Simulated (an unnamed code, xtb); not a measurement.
One start relaxed at several levels (xtb for GFN2-xTB, else the unnamed code in def2-TZVP; the unnamed code runs restricted): H9NSi3 (intended: SMILES N[SiH2][SiH2][SiH3]), every atom displaced at random, sigma 0.10 A.

```xyz
13

N     -0.3711     2.3315    -1.7138
Si    -0.7292     0.5752    -0.8897
Si     0.9720     0.0013     0.4172
Si     0.4273    -2.0477     1.5809
H     -1.2236     2.4634    -2.0348
H     -0.5161     2.8032    -1.0473
H     -1.9558     0.4245    -0.0582
H     -0.8410    -0.2404    -1.8722
H      2.1401     0.0065    -0.3559
H      0.9850     1.0525     1.5902
H      1.4741    -2.1732     2.1671
H     -0.6998    -2.1939     1.9726
H      0.3380    -3.0032     0.2438
```
Charge 0, spin multiplicity 1.

Bonds are judged by distance (1.2 times the sum of covalent radii, 1.32 for bridging hydrogen, 1.5 where pieces are held stiffly; atoms across a flat four-ring of two O, N, S or halogen bridges, and doubly bridged s-block atoms, are not joined).

```csv
level,first stationary point,lowering from it (kcal/mol),final structure,point group,N–Si bonds (Å),Si–Si bonds (Å),N–H bonds (Å),lowest mode (cm⁻¹),"rough cost (core-s, shared machine)"
GFN2-xTB,very flat minimum (lowest mode 9i cm⁻¹; its symmetry is not resolved),0.0,same bonds,C1,1.725,2.309 to 2.312,1.007 to 1.008,9i,-
PBE,minimum,0.0,same bonds,C1,1.741,2.350 to 2.352,1.017 to 1.018,39,500
PBE0,minimum,0.0,same bonds,C1,___,___,1.007 to 1.008,39,900
```

Task: Estimate the withheld PBE0 entries.

Result: 
- PBE0, N–Si bonds (Å): 1.724
- PBE0, Si–Si bonds (Å): 2.342 to 2.343
